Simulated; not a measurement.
Species: S2+. Configuration: [Ne] 3s2 3d2 (not the ground configuration).

Method: scalar-relativistic Kohn-Sham, PBEsol, spin-polarised, spherical densities, point nucleus; open shells are filled with parallel spins first; computed with a radial shooting solver on a logarithmic mesh with Libxc functionals.

Energy parts (hartree):
total: -396.07632
kinetic: 397.58253
electron-nucleus: -930.55582
Hartree: 160.82159
exchange-correlation: -23.92462

Orbitals (lengths in bohr, moments of r in powers of bohr):
orbital  occ.  eigenvalue (hartree)    <r^2>      <r^4>      <r>
1s up       1             -89.52453  0.01265  0.0004137  0.09697
1s down     1             -89.52538  0.01265  0.0004137  0.09697
2s up       1              -8.91647   0.2722     0.1343   0.4783
2s down     1              -8.90786   0.2714     0.1333   0.4777
2p up       3              -6.90822   0.2426     0.1267   0.4407
2p down     3              -6.90098   0.2416     0.1253   0.4399
3s up       1              -1.58058    2.768      12.09    1.554
3s down     1              -1.50316    2.741      11.93    1.545
3d up       2              -0.58394    5.780      62.16    2.199
3d down     0              -0.50590    6.010      68.97    2.233

The highest occupied level is 3d up at -15.890 eV. Spin moment in Bohr magnetons: 2. The density falls to 0.001 e/bohr^3 at r = 3.83 bohr. Summed over all electrons, <r^2> = 19.09 bohr^2, which gives a Langevin (diamagnetic) susceptibility term of -15.1 x 10^-6 cm^3/mol.

Cost: the calculation behind this took 0.15 s of wall time on one thread (processor not recorded).
